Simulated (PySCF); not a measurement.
Match the calculated data to a structure.

All candidates are C2H7F3OSi2.

| technique | computed result |
| --- | --- |
| UV, strongest line | among the 10 lowest singlet transitions: S9 at 7.87 eV (158 nm, f = 0.237) [TDDFT B3LYP/def2-SVPD] |
| 13C NMR | chemical shifts (computed TMS as zero) by class: 131.8 (1 C), 56.9 (1 C) ppm [GIAO KT3/pcSseg-1] |
| Polarisability | 88.7 au [B3LYP/def2-SVPD] |
| XPS | Si2p3/2 106.9, Si2p3/2 107.5, C1s 292.6, C1s 297.2, O1s 538.4, F1s 693.6 (×3), Si1s 1846.6, Si1s 1847.3 eV [ΔSCF SCAN, pcX-2 on the ionised atom, pcseg-1 elsewhere, spin-free X2C, 2p3/2 from a spin–orbit splitting computed afterwards within the 2p shell] |
| Triplet | lowest triplet excitation (Tamm–Dancoff): 6.04 eV [TDA B3LYP/def2-SVPD] |
| Dipole | 2.07 D [B3LYP/def2-SVPD] |
| Rotational structure | rotational constants A, B, C: 1.437, 1.212, 0.779 GHz [PBE0-D3(BJ)/def2-SVP] |
| Valence photoelectron | vertical ionisation energy: 10.25 eV [ΔSCF B3LYP/def2-SVPD] |
| UV, first state | lowest singlet excitation: 6.54 eV (189 nm, f = 0.004) [TDDFT B3LYP/def2-SVPD] |

The electronic properties come from PySCF, for the isolated species, density fitting. Levels stand in brackets. Geometry: PBE0-D3(BJ)/def2-SVP, one conformer, isolated molecule. NMR classes are plain means over equivalent atoms (diastereotopic ones count apart unless rotation or inversion swaps them), as if these changed places fast.

**Question.** Which candidate is it?
A. `FC(F)(F)C[SiH2]O[SiH3]`
B. `O[SiH2][C@@H]([SiH3])C(F)(F)F`
C. `C[Si@@H](O[SiH3])C(F)(F)F`
D. `CO[Si@@H]([SiH3])C(F)(F)F`

**Answer.** D. It is `CO[Si@@H]([SiH3])C(F)(F)F`. Numbering: `[CH3:1][O:2][Si@@H:3]([SiH3:4])[C:5]([F:6])([F:7])[F:8]`. Its formula, C2H7F3OSi2, gives 0 degrees of unsaturation, so no ring and no π bond. 2 carbons fall into 2 classes; from least to most shielded: CF3 carbon [C5] (131.8 ppm), methoxy carbon [C1] (56.9 ppm). The core levels belong to: Si2p3/2 106.9 eV, SiH3 silicon [Si4]; Si2p3/2 107.5 eV, oxygen-bound silicon [Si3]; C1s 292.6 eV, methoxy carbon [C1]; C1s 297.2 eV, CF3 carbon [C5]; O1s 538.4 eV, silyl ether oxygen [O2]; F1s 693.6 eV, fluorine of a CF3 group [F6/F7/F8]; Si1s 1846.6 eV, SiH3 silicon [Si4]; Si1s 1847.3 eV, oxygen-bound silicon [Si3]. One atom of each topological class was ionised and stands for its class. S1 is mainly HOMO→LUMO (weight 0.95); the largest Löwdin shares of the orbital it empties are 0.32 on the silyl ether oxygen, 0.14 on the oxygen-bound silicon, 0.11 on the CF3 carbon and 0.11 on the SiH3 silicon, of the orbital it fills 0.29 on the oxygen-bound silicon, 0.20 on the SiH3 silicon, 0.09 on the silyl ether oxygen and 0.07 on an Si–H hydrogen. The optimised geometry has point group C1 and is an asymmetric top.

The others, at the same levels:
- `O[SiH2][C@@H]([SiH3])C(F)(F)F` fails: its computed 13C shifts are 130.6 (1 C), 17.0 (1 C) ppm, core binding energies are Si2p3/2 107.0, Si2p3/2 107.7, C1s 290.7, C1s 298.1, O1s 538.9, F1s 693.8 (×3), Si1s 1846.7, Si1s 1847.6 eV and lowest singlet excitation is 7.03 eV (176 nm, f = 0.000) (against 6.54 eV).
- `FC(F)(F)C[SiH2]O[SiH3]` fails: its computed 13C shifts are 128.8 (1 C), 23.6 (1 C) ppm, core binding energies are Si2p3/2 107.8, Si2p3/2 107.8, C1s 291.2, C1s 298.3, O1s 538.2, F1s 693.9 (×3), Si1s 1847.7, Si1s 1847.7 eV and lowest singlet excitation is 6.97 eV (178 nm, f = 0.001) (against 6.54 eV).
- `C[Si@@H](O[SiH3])C(F)(F)F` fails: its computed 13C shifts are 130.5 (1 C), -3.6 (1 C) ppm, core binding energies are Si2p3/2 107.7, Si2p3/2 107.8, C1s 290.8, C1s 297.3, O1s 538.2, F1s 693.7 (×3), Si1s 1847.7, Si1s 1847.7 eV and lowest singlet excitation is 7.14 eV (174 nm, f = 0.000) (against 6.54 eV).

Each candidate is one conformer, not necessarily the lowest. Dipoles, sizes and rotational constants follow the conformer. The torsions of the flexible species, by atom-mapped SMILES:
- `[CH3:1][O:2][Si@@H:3]([SiH3:4])[C:5]([F:6])([F:7])[F:8]`: C1–O2–Si3–Si4 177°, O2–Si3–C5–F6 -61°
- `[OH:1][SiH2:2][C@@H:3]([SiH3:4])[C:5]([F:6])([F:7])[F:8]`: O1–Si2–C3–Si4 30°, Si2–C3–C5–F6 -76°, H–O1–Si2–C3 -168°
- `[F:1][C:2]([F:3])([F:4])[CH2:5][SiH2:6][O:7][SiH3:8]`: F1–C2–C5–Si6 62°, C2–C5–Si6–O7 -178°, C5–Si6–O7–Si8 -178°
- `[CH3:1][Si@@H:2]([O:3][SiH3:4])[C:5]([F:6])([F:7])[F:8]`: C1–Si2–O3–Si4 164°, C1–Si2–C5–F6 -50°

Timing: 13 timed runs behind this (inputs of 15 atoms) took 26 s to 6.7 min of wall time each (median 75 s), on one thread of Arm Neoverse V2. Of these: KT3/pcSseg-1 NMR shielding (4 runs), 26 to 31 s each; PBE0-D3(BJ)/def2-SVP geometry optimisation, 75 s; TDDFT B3LYP/def2-SVPD (4 runs), 4.2 to 6.7 min each. Each time covers all that its run computed. The hosts were shared with other jobs, which can slow a run.
